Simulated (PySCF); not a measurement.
At⁸¹⁺: ionisation energy

At⁸¹⁺ [He] 2s2 → At⁸²⁺ [He] 2s1 [2s1/2^1, M_J = 1/2], as a difference of total energies. Calculation: PySCF 2.14, in an even-tempered Gaussian basis (16 s from 76 bohr⁻², ratio 2.4; 13 p from 99 bohr⁻², ratio 2.4; 5 d from 310 bohr⁻², ratio 2.6; 4 f from 460 bohr⁻², ratio 2.6); the two-component X2C-1e Hamiltonian. Correlated levels: nothing frozen; the 22 highest virtual spinors dropped. "Screened" scales the spin-orbit matrix elements by Boettger's factors to mimic the two-electron term; Breit and QED terms are absent.

| method | ionisation energy (eV) |
| --- | --- |
| GMP2 (spin-free) | 26778.8 |
| GHF (screened spin-orbit) | 26774.8 |
| GMP2 (screened spin-orbit) | 26781.5 |

Task: How much does correlation contribute at GMP2 (screened spin-orbit)?

Result: 26781.5 − (26774.8) = 6.7 eV, measured against GHF (screened spin-orbit).

For this ion Breit and QED terms and the two-electron picture change, all absent here, outweigh the correlation shift from GHF to GMP2.

For comparison: 26730 ± 160 eV (theoretical estimate listed by NIST; NIST Atomic Spectra Database, ionization energies).
